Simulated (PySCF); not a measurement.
Molecule: SMILES CC[Se@](=O)COC, C4H10O2Se.

Geometry (Å), atoms numbered from 1 in this order:
```xyz
17

C    -2.931   -0.351    0.380
C    -1.418   -0.433    0.315
Se   -0.744    1.036   -0.833
O    -1.191    0.602   -2.313
C     1.139    0.424   -0.777
O     1.527    0.328    0.555
C     2.901    0.050    0.713
H    -3.336   -0.324   -0.632
H    -3.246    0.551    0.903
H    -3.342   -1.216    0.898
H    -0.948   -0.329    1.291
H    -1.089   -1.357   -0.167
H     1.742    1.152   -1.341
H     1.164   -0.543   -1.308
H     3.165   -0.904    0.243
H     3.083   -0.007    1.784
H     3.516    0.846    0.277
```

Frames of a GFN2-xTB Langevin trajectory at 200 K; GIAO PBE0/pcSseg-1 shieldings in PySCF, gas phase, non-relativistic; equivalent atoms averaged within each frame.

References, each an isolated molecule treated in the same way: TMS for $^{13}$C (σref 186.93) and $^{1}$H (σref 31.72); Me2Se for $^{77}$Se (σref 1758.31); H2O for $^{17}$O (σref 336.08). The references are static minima.

Problem. How do the shifts (ppm) fluctuate along the trajectory?

Solution. 
| time (fs) | C5 | C2 | C7 | C1 | Se3 | O4 | O6 | H13 | H14 | H15/H16/H17 |
| --- | --- | --- | --- | --- | --- | --- | --- | --- | --- | --- |
| 250 | 107.5 | 58.7 | 56.8 | 9.9 | 886 | 76.0 | 17.1 | 5.90 | 3.90 | 3.02 |
| 425 | 104.1 | 55.2 | 61.1 | 12.1 | 972 | 111.0 | 12.4 | 6.16 | 3.42 | 3.64 |
| 625 | 103.0 | 55.6 | 66.3 | 8.5 | 1036 | 98.6 | 31.9 | 4.96 | 3.91 | 4.10 |
| 800 | 98.2 | 42.0 | 62.6 | 12.9 | 1047 | 76.5 | 50.6 | 6.30 | 5.26 | 4.57 |
| 1000 | 107.7 | 46.7 | 63.6 | 10.6 | 1000 | 90.6 | 36.1 | 5.03 | 5.95 | 4.32 |
| mean of frames | 104.1 | 51.6 | 62.1 | 10.8 | 988 | 90.5 | 29.6 | 5.67 | 4.49 | 3.93 |
| standard deviation | 3.9 | 7.0 | 3.5 | 1.7 | 65 | 14.9 | 15.3 | 0.63 | 1.07 | 0.61 |

5 frames give an uncertainty of the mean of about the standard deviation over 2.2 at best, since frames this close in time may not be independent; classical motion lacks zero-point vibration, and the reference would need the same averaging.

Run times: 4 timed runs behind this (PBE0/pcSseg-1 NMR shielding; inputs of 17 atoms) took 27 to 35 s of wall time each, on one thread of Intel Xeon Platinum 8488C. The hosts were shared, so the times are rough.
